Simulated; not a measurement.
Input:

Input:
```yaml
crystal:
  periodic: [false, false, false]
  atoms:
    - {symbol: Ba, position_ang: [0.00000000, 0.00000000, 0.00000000]}
    - {symbol: Cl, position_ang: [0.00000000, 0.00000000, 2.82146762]}
    - {symbol: Cl, position_ang: [-0.00000000, -0.00000000, -2.82146762]}
basis:
  gaussian:
    orbitals: def2-TZVPD
hamiltonian:
  xc: {name: r2SCANh}
magnetization: {spin_polarized: true, initial_magnetization: 2}
output: {forces: true}
```

Problem. What final total energy does it print?

Solution. -945.87379 Eh (r2SCANh/def2-TZVPD). This is the energy of linear BaCl2 in the triplet state that the input sets, an excited state; the molecule's ground state is a closed-shell singlet. The basis has 132 functions.
